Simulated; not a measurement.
Reactions of H7NSeSi2 (`[SiH3]N[SiH2][SeH]`).

Isolated molecules relaxed with PBE0-D4/def2-TZVP; ΔE leaves out vibrations. CCSD(T)/CBS adds triple-zeta CCSD(T) − MP2 to the extrapolated MP2 energy (def2 sets, frozen cores). This one scheme is used for every species. For Ge, Se outer-core shells are correlated without core-valence functions, which leaves a few kJ/mol of doubt a bond. Scalar relativity is left out up to krypton. One conformer a species, not always the lowest. Close contacts that the SMILES don't draw, and that count in the energies: O···B 1.68 Å in `BCO`.

Problem. Order these by ΔE at CCSD(T)/CBS, lowest first. (Estimate.)
A. `[SiH3]N[SiH2][SeH]` + `C=CN=C` → `C=C/N=C\[SeH]` + `[SiH3]N[SiH3]`
B. `[SiH3]N[SiH2][SeH]` + H₂Se → `[SeH][SiH2][SeH]` + `N[SiH3]`
C. `[SiH3]N[SiH2][SeH]` + `BCO` → `OCB[SiH3]` + `N[SiH2][SeH]`
D. `[SiH3]N[SiH2][SeH]` + `BC1CO1` → `B[SiH2]N[SiH3]` + `[SeH]C1CO1`
E. `[SiH3]N[SiH2][SeH]` + `CB(C)Cl` → `Cl[SiH2][SeH]` + `CB(C)N[SiH3]`
F. `[SiH3]N[SiH2][SeH]` + CH₃OH → `CO[SiH2][SeH]` + `N[SiH3]`
G. `[SiH3]N[SiH2][SeH]` + `C[Se]P` → `P[Se][SiH2][SeH]` + `CN[SiH3]`
H. `[SiH3]N[SiH2][SeH]` + `O=[CH][GeH3]` → `O=[CH][GeH2][SeH]` + `[SiH3]N[SiH3]`

Solution. E (-50.2 kJ/mol), F (-25.2 kJ/mol), B (+0.5 kJ/mol), H (+11.2 kJ/mol), G (+38.1 kJ/mol), C (+72.5 kJ/mol), A (+99.6 kJ/mol), D (+156.8 kJ/mol).

Largest T1 diagnostic: 0.014, for `O=[CH][GeH3]`.

Wall-clock times of runs on species here (3 to 15 atoms): PBE0-D4/def2-TZVP relaxation (23 runs), 3.7 s to 3.4 min each; PBE0-D4/def2-TZVP vibrational analysis (20 runs), 4.5 s to 7.7 min each. They ran on 2 to 4 threads of various AMD EPYC, Arm Neoverse and Intel Xeon processors (where recorded). Some hosts were shared with other jobs. The program was a development build.
